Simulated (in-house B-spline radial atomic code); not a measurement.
Successive ionisation energies of astatine; each step leads to the configuration of the next row (after the last: [Kr] 4d3/2(2)). Dirac energy differences include first-order Breit, QED and recoil terms. NIST's values go from ground level to ground level; the uncertainty of those that are theory runs from under 0.1 % in few-electron ions to several per cent in heavy many-electron ones. Computed with a radial B-spline atomic code at the basis-set limit: Dirac-Hartree-Fock, jj configuration that fills j = l - 1/2 first, finite nuclei.

A number in brackets counts the electrons of a j subshell.

| ion | configuration | ionisation energy (eV) | tabulated value (eV) | tabulated kind | computed minus tabulated (eV) | highest orbital | largest mean radius (bohr) |
| --- | --- | --- | --- | --- | --- | --- | --- |
| At36+ | [Kr] 4d10 4f5/2(3) | 1497.3 | 1510 | tabulated theory | -12.7 | 4f5/2 | 0.37112 |
| At37+ | [Kr] 4d10 4f5/2(2) | 1562.3 | 1590 | tabulated theory | -27.7 | 4f5/2 | 0.3684 |
| At38+ | [Kr] 4d10 4f5/2(1) | 1628.3 | 1650 | tabulated theory | -21.7 | 4f5/2 | 0.36631 |
| At39+ | [Kr] 4d10 | 1947.8 | 1948 | tabulated theory | -0.2 | 4d5/2 | 0.36422 |
| At40+ | [Kr] 4d3/2(4) 4d5/2(5) | 2010.2 | 2007 | tabulated theory | 3.2 | 4d5/2 | 0.36251 |
| At41+ | [Kr] 4d3/2(4) 4d5/2(4) | 2073.2 | 2071 | tabulated theory | 2.2 | 4d5/2 | 0.36082 |
| At42+ | [Kr] 4d3/2(4) 4d5/2(3) | 2136.8 | 2139 | tabulated theory | -2.2 | 4d5/2 | 0.35914 |
| At43+ | [Kr] 4d3/2(4) 4d5/2(2) | 2201.1 | 2203 | tabulated theory | -1.9 | 4d5/2 | 0.35748 |
| At44+ | [Kr] 4d3/2(4) 4d5/2(1) | 2266.0 | 2266 | tabulated theory | 0.0 | 4d5/2 | 0.35582 |
| At45+ | [Kr] 4d3/2(4) | 2373.0 | 2373 | tabulated theory | 0.0 | 4d3/2 | 0.35418 |
| At46+ | [Kr] 4d3/2(3) | 2440.0 | 2439 | tabulated theory | 1.0 | 4d3/2 | 0.35242 |

Time and hardware: 12 timed runs behind this took 0.35 to 0.72 s of wall time each (median 0.57 s), on one thread (processor not recorded).
